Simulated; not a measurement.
Numerical settings for the thorium ion Th11+, [Xe] 4f14 5d10 6s1. Method: Dirac Kohn-Sham, PBE, spin-unpolarised, spherical densities, finite nucleus; Fermi nuclear charge, rms radius 5.7848 fm; computed with a radial shooting solver on a logarithmic mesh with Libxc functionals. The defaults (mesh step 0.008 in ln r, mesh end at 40 bohr or more with all orbitals vanishing there, Anderson mixing 0.5 over 9 steps, residual threshold near 1e-9 with the energy settled to 1e-9 hartree or 1e-11 of itself, here a cap of 68 iterations) give E = -26492.899 hartree and 6s1/2 at -176.92 eV in 15 iterations. Run on one thread of a shared host, so times are rough (Arm Neoverse V2): 0.15 s of CPU time, 0.15 s wall, 15 iterations on 2189 mesh points. Changes against that run (0 stands for a change within the tolerance of the run):

setting                    iterations  converged  E (mhartree)  e(6s1/2) (meV)  CPU (s)
mesh step in ln r 0.005            15        yes             0               0     0.23
mesh step in ln r 0.03             15        yes       +0.0248        +0.00899     0.05
mesh step in ln r 0.2               4         no      diverged               -     0.01
mesh end (bohr) 8                  15        yes             0               0     0.15
mesh end (bohr) 2                  15        yes     +1.08e+03       +1.97e+04     0.14
residual threshold 0.01             9        yes             0           +3.12     0.11
residual threshold 0.001            9        yes             0           +3.12     0.11
mixing 1                           11        yes             0               0     0.12
linear mixing, mixing 1            68         no             0          +0.424     0.68
linear mixing, mixing 0.8          31        yes             0               0     0.27
mixing history 2                   17        yes             0               0     0.16
iteration cap 2                     2         no     +3.71e+04       -7.56e+04     0.03

Settings that end as converged yet miss the energy by more than 1 mhartree: mesh end (bohr) 2 (+1.08 hartree). A mesh that ends early acts as a hard wall.
